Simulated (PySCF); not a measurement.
## GeAsH4OF

The system: GeAsH4OF, a small molecule; neutral, singlet. The structure, one conformer, was relaxed in the gas phase by PBE0-D3(BJ)/def2-SVP. No frequency run checks that it is a minimum.

SMILES: [OH][GeH]([F])[AsH2]

Coordinates in Å:
```
Ge1    -0.177    0.437   -0.265
O2     -0.162   -0.461   -1.788
F3      0.598    1.969   -0.586
As4     1.191   -0.848    1.234
H5     -1.610    0.823    0.155
H6     -0.505    0.048   -2.531
H7      0.623   -0.094    2.433
H8      0.089   -1.901    1.318
```

Shieldings: GIAO PBE0/pcSseg-2. Shifts are against computed references at the same level: H TMS (σ 31.24 ppm). Core levels by delta-SCF with SCAN, pcX-2 on the ionised atom and pcseg-1 elsewhere, spin-free X2C; from the vacuum level, for chosen atoms.

(1) Give the shieldings and core levels atom by atom.

(2) By CAM-B3LYP/def2-SVPD (TDDFT singlets, Tamm-Dancoff triplets, ionisation by delta-SCF), where does absorption start, and what does vertical ionisation take?

## Answers

(1) 
```tsv
atoms	bonded to	σ (ppm)	δ (ppm)	core level (eV)
Ge1	1 As + 1 F + 1 O + 1 H	1240.5	-	-
O2	1 Ge + 1 H	265.8	-	1s 538.38
F3	1 Ge	337.5	-	1s 691.14
As4	1 Ge + 2 H	1913.2	-	-
H5	1 Ge	24.44	6.80	-
H6	1 O	29.69	1.55	-
H7	1 As	29.13	2.11	-
H8	1 As	29.06	2.18	-
```

Values are those of this one static structure; atoms that internal rotation interchanges would show their mean in an NMR spectrum.

(2) The lowest singlet lies at 6.60 eV (f 0.027), the strongest of the first 6 at 6.74 eV (f 0.216), the lowest triplet at 5.33 eV; vertical ionisation takes 10.23 eV.

Shieldings and excitations lack spin-orbit coupling, which matters at and next to atoms heavier than Zn.

The 3 runs behind this took 92 s in all, one thread each of Arm Neoverse V1 on a shared host, launched as `OMP_NUM_THREADS=1 python cluster_run.py task.json out`.
